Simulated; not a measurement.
Reactions of BrGaH2, SMILES `[GaH2][Br]`.

Isolated molecules relaxed with PBE0-D4/def2-TZVP; ΔE leaves out vibrations. CCSD(T)/CBS is the MP2 limit (def2-TZVPP, def2-QZVPP) plus CCSD(T) − MP2 in def2-TZVPP, frozen cores. This one scheme is used for every species. DFT in def2-TZVPP. For Br, Ga, Li outer-core shells are correlated without core-valence functions, which leaves a few kJ/mol of doubt a bond. Scalar relativity is left out up to krypton. One conformer a species, not always the lowest. Close contacts that the SMILES don't draw, and that count in the energies: Br···B 2.29 Å in `[SiH3]BCBr`; Ga···O 2.32 Å in `C[CH](O)[GaH2]`.

| reaction | PBE-D4 (kJ/mol) |
| --- | --- |
| `[GaH2][Br]` + `[Li][N](C)C` → `C[N](C)[GaH][Br]` + `[LiH]` | 5 |
| `[GaH2][Br]` + `[SiH3]BCBr` → `[Br][GaH][Br]` + `CB[SiH3]` | -157 |
| `[GaH2][Br]` + `[F][Zn][Br]` → `[F][Zn][GaH2]` + Br₂ | 276 |
| `[GaH2][Br]` + `CC(C)C(C)O` → `C[CH](O)[GaH2]` + `CC(C)Br` | 170 |
| `[GaH2][Br]` + `CO[SiH2]O[SiH3]` → `[SiH3][O][GaH][Br]` + `CO[SiH3]` | 46 |
| `[GaH2][Br]` + NH₃ → `[NH2][GaH2]` + HBr | 86 |
| `[GaH2][Br]` + `COCF` → `CO[CH2][GaH2]` + `FBr` | 351 |
| `[GaH2][Br]` + `FB[SiH2]Cl` → `[Cl][GaH][Br]` + `FB[SiH3]` | -29 |
| `[GaH2][Br]` + H₂S → `[SH][GaH2]` + HBr | 31 |
| `[GaH2][Br]` + `F[SiH2]N[SiH3]` → `F[SiH2][N]([SiH3])[GaH2]` + HBr | 78 |

(1) Give the CCSD(T)/CBS values in the same order. (An estimate is asked.)

Largest T1 diagnostic: 0.016, for `[F][Zn][GaH2]`.

## Answers

(1) Computed: -6, -166, 315, 183, 49, 84, 368, -30, 36, 73 kJ/mol.

Wall times of runs on species here (2 to 18 atoms): PBE-D4/def2-TZVPP single point (29 runs), 0.2 to 12 s each on 2 to 4 threads, plus one NVIDIA H100 GPU for 3 of the runs; PBE0-D4/def2-TZVP vibrational analysis (26 runs), 1.3 s to 3.3 min each on 2 to 4 threads, plus one NVIDIA H100 GPU for 2 of the runs. They ran on various AMD EPYC and Arm Neoverse processors (where recorded). Some hosts and some GPUs were shared, and the program was a development build.
